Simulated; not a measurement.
Question: Species: No LVII. Configuration: [Kr] 4d10. Method: Dirac Kohn-Sham, BLYP, spin-unpolarised, spherical densities, finite nucleus; Fermi nuclear charge, rms radius 5.9 fm (estimated from 0.836 A^(1/3) + 0.57 fm); computed with a radial shooting solver on a logarithmic mesh with Libxc functionals. Some entries of the table are withheld. Estimate them.

orbital  occ.  eigenvalue (eV)  <r> (bohr)  <r^2> (bohr^2)
1s1/2       2        -152428.7         (1)       0.0001929
2s1/2       2        -32024.64     0.04784             (2)
2p1/2       2              (3)     0.03804        0.001865
2p3/2       4              (4)     0.04973        0.003018
3s1/2       2              (5)      0.1245         0.01791
3p1/2       2              (6)      0.1161         0.01585
3p3/2       4              (7)      0.1362         0.02156
3d3/2       4        -7870.624      0.1167         0.01594
3d5/2       6        -7574.370      0.1224         0.01741
4s1/2       2        -4658.000      0.2551         0.07356
4p1/2       2              (8)      0.2501         0.07128
4p3/2       4              (9)      0.2813         0.08979
4d3/2       4        -3682.532      0.2689         0.08302
4d5/2       6        -3587.278      0.2771         0.08794

Answer: 
(1) 1s1/2 <r> (bohr): 0.01162
(2) 2s1/2 <r^2> (bohr^2): 0.002789
(3) 2p1/2 eigenvalue (eV): -31139.86
(4) 2p3/2 eigenvalue (eV): -24651.86
(5) 3s1/2 eigenvalue (eV): -10471.90
(6) 3p1/2 eigenvalue (eV): -10063.12
(7) 3p3/2 eigenvalue (eV): -8501.512
(8) 4p1/2 eigenvalue (eV): -4470.416
(9) 4p3/2 eigenvalue (eV): -3968.571

Run time: the run behind this needed 0.1 s of wall time on one thread (processor not recorded).
